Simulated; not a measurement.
```yaml
crystal:
  periodic: [false, false, false]
  atoms:
    - {symbol: B, position_ang: [-0.981694, 0.135851, 2.127747]}
    - {symbol: P, position_ang: [-0.140012, -1.585840, 2.607044]}
    - {symbol: B, position_ang: [0.976460, -0.129075, 2.130575]}
    - {symbol: P, position_ang: [0.133609, 1.594129, 2.602321]}
    - {symbol: B, position_ang: [-0.503539, 1.648671, 0.755836]}
    - {symbol: P, position_ang: [-2.151839, 0.700329, 0.688813]}
    - {symbol: B, position_ang: [-1.646534, -0.503816, -0.760299]}
    - {symbol: P, position_ang: [-0.698376, -2.152089, -0.690006]}
    - {symbol: B, position_ang: [0.501673, -1.646255, 0.762314]}
    - {symbol: P, position_ang: [2.150137, -0.698125, 0.696326]}
    - {symbol: B, position_ang: [1.648402, 0.501402, -0.757849]}
    - {symbol: P, position_ang: [0.700080, 2.149886, -0.695131]}
    - {symbol: P, position_ang: [-1.586785, 0.132659, -2.606857]}
    - {symbol: B, position_ang: [-0.129843, -0.982466, -2.127769]}
    - {symbol: P, position_ang: [1.593191, -0.140948, -2.602512]}
    - {symbol: B, position_ang: [0.135081, 0.975690, -2.130558]}
basis:
  gaussian: {orbitals: def2-TZVP, initial_orbitals: start.molden}
total_charge: -1
magnetization: {spin_polarized: true, initial_magnetization: 1}
hamiltonian: {xc: pbe0, dispersion: d4}
scf: {omitted_lower_state_checks: [starts]}
output: {orbitals: {seedname: orbitals}}
```

The file start.molden holds the orbitals of an earlier run on this structure, at another level or in another basis.

```sh
$ dft run in.yaml --threads 4 --pin off --events-out ev --progress --plain --max-ram 6963MiB
```

Question: Does this run fit into the memory that it is given?

Answer: No. It has 544 basis functions, and the program plans for 11 GiB where 7 GiB are given.

Time and hardware: the PBE0-D4/def2-TZVP single point behind this (16 atoms in its input) lasted 26 s of wall time on 4 threads of Arm Neoverse V1. The host was shared with other jobs. The program was a development build.
